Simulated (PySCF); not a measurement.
**SiGeBH5ClOF**

SiGeBH5ClOF is a small molecule, neutral, singlet. The structure, one conformer, was relaxed in the gas phase by PBE0-D3(BJ)/def2-SVP. No frequency run checks that it is a minimum.

SMILES: [OH][Ge]([F])([Cl])[BH][SiH3]

Coordinates in Å:
```
Ge1     0.782    1.235   -0.237
F2      1.895    0.730   -1.481
Cl3     0.638    3.371   -0.495
B4     -0.943    0.136   -0.432
Si5    -1.037   -1.789    0.138
O6      1.548    0.933    1.315
H7     -1.879    0.661   -0.981
H8     -0.901   -2.549   -1.150
H9      0.053   -2.207    1.067
H10    -2.369   -2.112    0.736
H11     2.246    1.563    1.530
```

Shieldings: GIAO PBE0/pcSseg-1. Shifts are against computed references at the same level: H TMS (σ 31.27 ppm), Si TMS (σ 352.0 ppm). Core levels by delta-SCF with SCAN, pcX-2 on the ionised atom and pcseg-1 elsewhere, spin-free X2C (2p3/2 is the spin-free 2p value less a third of a first-order spin-orbit splitting); from the vacuum level, for chosen atoms.

(1) Give the NMR and core-level values of the distinct atoms.

(2) By CAM-B3LYP/def2-SVPD (TDDFT singlets, Tamm-Dancoff triplets, ionisation by delta-SCF), where does absorption start, and what does vertical ionisation take?

Answers

(1) 
```tsv
atoms	bonded to	σ (ppm)	δ (ppm)	core level (eV)
Ge1	1 B + 1 Cl + 1 F + 1 O	1296.4	-	-
F2	1 Ge	302.5	-	1s 691.30
Cl3	1 Ge	856.0	-	2p3/2 205.70
B4	1 Ge + 1 Si + 1 H	-39.2	-	-
Si5	1 B + 3 H	443.5	-91.5	2p3/2 107.05
O6	1 Ge + 1 H	245.0	-	1s 538.60
H7	1 B	18.97	12.29	-
H8 H9 H10	1 Si	27.15	4.12	-
H11	1 O	28.79	2.48	-
```

Values are those of this one static structure, with the three H of a rotating XH3 group averaged; atoms that internal rotation interchanges would show their mean in an NMR spectrum.

Core levels of B4 are left out, their hole states being strongly spin-contaminated.

(2) The first singlet with intensity lies at 4.61 eV (f 0.002); what lies below it is dark. The lowest singlet lies at 3.60 eV (f 0.000), the strongest of the first 6 at 6.13 eV (f 0.036), the lowest triplet at 2.87 eV; vertical ionisation takes 10.80 eV.

Shieldings and excitations lack spin-orbit coupling, which matters at and next to atoms heavier than Zn.

The 3 runs behind this took 3.6 min in all, one thread each of Intel Xeon 6975P-C on a shared host, launched as `OMP_NUM_THREADS=1 python cluster_run.py task.json out`.
